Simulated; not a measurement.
Correlation energies from several functionals, in hartree. Species: No [Rn] 5f14 7s2; Mc [Rn] 5f14 6d10 7s2 7p3; Rn [Rn]. All-electron calculation, non-relativistic Kohn-Sham, exchange-only B88, spin-polarised, spherical densities, point nucleus. Program: a radial shooting solver on a logarithmic mesh with Libxc functionals. Every spin shell is full or empty, so the densities are truly spherical. Functionals are evaluated on that one density, not self-consistently.

functional	No	Mc	Rn
PW92	-10.971	-12.515	-8.9890
PZ	-10.984	-12.532	-8.9994
Wigner	-5.5264	-6.1762	-4.6449
Chachiyo	-10.860	-12.392	-8.8924
PBE	-6.6117	-7.6150	-5.3203
LYP	-5.6492	-6.3885	-4.6671
AM05	-10.391	-11.882	-8.4785
TPSS	-6.6091	-7.6069	-5.3181

Time and hardware: 3 timed runs behind this took 0.2 to 0.26 s of wall time each, on one thread (processor not recorded).
